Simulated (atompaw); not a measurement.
## Scattering properties, PAW (atompaw) potential for Am

| Quantity | Value |
| --- | --- |
| Element | Am |
| Generator | atompaw 4.2.0.5 |
| Type | PAW |
| Functional | PBEsol |
| Relativity | scalar-relativistic |
| Frozen core | [Xe] 4f14 5d10 5f7 |
| Valence charge | 10 |
| Reference configuration | 6s2 6p6 6d0 7s0.5 7p0 (charge +1.5) |
| Partial waves | 6s (bound); 7s (bound); 6p (bound); 7p (bound, empty); 6d (bound, empty); 6d channel at -0.35 Ry; 6f channel at 0.05 Ry; 6f channel at 0.85 Ry |
| Local potential | bessel scheme, radius 2.60 bohr |
| Core correction | smooth core density matched at 1.65 bohr |
| Augmentation charge | besselshape compensation charge, radius 2.40 bohr; PAW radius 3.00 bohr; waves and projectors: bloechl |

The phase is arctan(r·u′/u) with u = r·R(r), unwrapped; energies in Ry, scanned from -6 to 5 Ry. A pole is an energy at which the radial function vanishes at the test radius. The pseudo phase is shifted by a multiple of π to meet the all-electron one at the reference energy, and phase errors are pseudo minus all-electron; the curves can meet again beyond the range given. Levels narrower than the energy grid can be missing from the lists of poles.

```json
{"channel": "s", "radius (bohr)": "3.01", "reference energy (Ry)": "-0.87", "poles, all-electron": "-4.43, 1.58", "poles, pseudo": "-4.43, 1.50", "unbroken range about the reference energy with phases within 0.05 rad": "below 3.2", "phase error 1 Ry above the reference energy (rad)": "-0.003"}
{"channel": "p", "radius (bohr)": "3.01", "reference energy (Ry)": "-0.54", "poles, all-electron": "-2.21, 3.41", "poles, pseudo": "-2.21, 3.34", "unbroken range about the reference energy with phases within 0.05 rad": "the whole range", "phase error 1 Ry above the reference energy (rad)": "-0.003"}
{"channel": "d", "radius (bohr)": "3.01", "reference energy (Ry)": "-0.72", "poles, all-electron": "0.21", "poles, pseudo": "0.19, 0.54", "unbroken range about the reference energy with phases within 0.05 rad": "below 0.4", "phase error 1 Ry above the reference energy (rad)": "-0.011"}
{"channel": "f", "radius (bohr)": "3.01", "reference energy (Ry)": "0.05", "poles, all-electron": "-0.82, 3.22", "poles, pseudo": "-0.69, 3.64", "unbroken range about the reference energy with phases within 0.05 rad": "-0.6 to 3.8", "phase error 1 Ry above the reference energy (rad)": "+0.002"}
```

Note: ghost state, extra bound levels that the all-electron valence spectrum of the same l lacks: f at -10.2 eV. A true bound ghost makes a file unfit for plane-wave use.

Phases in the s channel:

| E (Ry) | all-electron | pseudo |
| --- | --- | --- |
| -6.00 | 1.407 | 1.407 |
| -5.52 | 1.394 | 1.394 |
| -5.04 | 1.371 | 1.371 |
| -4.56 | 1.135 | 1.135 |
| -4.08 | -1.739 | -1.739 |
| -3.60 | -1.777 | -1.777 |
| -3.12 | -1.810 | -1.810 |
| -2.64 | -1.853 | -1.853 |
| -2.16 | -1.918 | -1.918 |
| -1.68 | -2.038 | -2.038 |
| -1.20 | -2.329 | -2.329 |
| -0.72 | -3.258 | -3.258 |
| -0.24 | -4.186 | -4.189 |
| 0.24 | -4.480 | -4.482 |
| 0.72 | -4.603 | -4.606 |
| 1.20 | -4.673 | -4.678 |
| 1.68 | -4.722 | -4.730 |
| 2.16 | -4.763 | -4.776 |
| 2.64 | -4.802 | -4.824 |
| 3.12 | -4.846 | -4.887 |
| 3.60 | -4.903 | -4.998 |
| 4.08 | -4.995 | -5.308 |
| 4.56 | -5.190 | -6.708 |

The phases are scanned on a grid, which can step over a narrow ghost, so a range of agreement may be shorter than given.

Time and hardware: the atompaw run behind this needed 14 s of wall time on one thread (processor not recorded).
